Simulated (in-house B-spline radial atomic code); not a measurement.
Binding energies in Po+

NIST's tabulated ground configuration is [Xe] 4f14 5d10 6s2 6p3; each binding energy is the energy of the ion with one electron taken from that subshell, relaxed, less that of the parent. Method: Dirac-Hartree-Fock, average of configuration, Fermi nucleus of rms radius 5.5628 fm. Calculated with a B-spline radial code for spherical atoms. Energies include first-order Breit, QED and recoil terms.

| subshell | X-ray name | binding energy (eV) | -ε (eV) | relaxation (eV) |
| --- | --- | --- | --- | --- |
| 1s | K | 93111.6 | 93745.5 | 97.5 |
| 2s | L1 | 16951.2 | 17080.3 | 58.6 |
| 3s | M1 | 4178.4 | 4226.0 | 33.0 |
| 3d3/2 | M4 | 2812.3 | 2852.8 | 35.2 |
| 3d5/2 | M5 | 2697.8 | 2735.7 | 34.3 |
| 4s | N1 | 1012.2 | 1030.1 | 14.6 |
| 4d3/2 | N4 | 516.3 | 530.2 | 13.2 |
| 4d5/2 | N5 | 490.7 | 503.7 | 12.8 |
| 5s | O1 | 200.3 | 205.7 | 4.8 |
| 4f5/2 | N6 | 200.2 | 212.9 | 13.0 |
| 4f7/2 | N7 | 194.4 | 206.7 | 12.8 |
| 5d3/2 | O4 | 50.37 | 53.42 | 3.07 |
| 5d5/2 | O5 | 46.93 | 49.75 | 2.89 |
| 6s | P1 | 28.98 | 29.74 | 0.68 |
| 6p | - | 16.45 | 16.85 | 0.39 |

Relaxation = -ε minus the binding energy without Breit, QED and recoil terms.

Emission lines follow as differences of binding energies, with λ = 12398.42 eV·Å / E:

```json
{"line": "M5-N7", "holes": "3d5/2 → 4f7/2", "energy (eV)": "2503.4", "wavelength (Å)": "4.9526"}
{"line": "M4-N6", "holes": "3d3/2 → 4f5/2", "energy (eV)": "2612.1", "wavelength (Å)": "4.7465"}
```

Q: What does it cost to remove both a 4f5/2 and a 5s electron?

A: 422.94 eV, which is 22.46 eV more than the two single binding energies together.

Q: What does it cost to remove both a 1s and a 5d3/2 electron?

A: 93180 eV, which is 18.24 eV more than the two single binding energies together.

Q: What does it cost to remove two 1s electrons?

A: 187940 eV, which is 1714 eV more than the two single binding energies together.

Time and hardware: 37 timed runs behind this needed 1 to 1.8 s of wall time each (median 1.2 s), on one thread (processor not recorded).
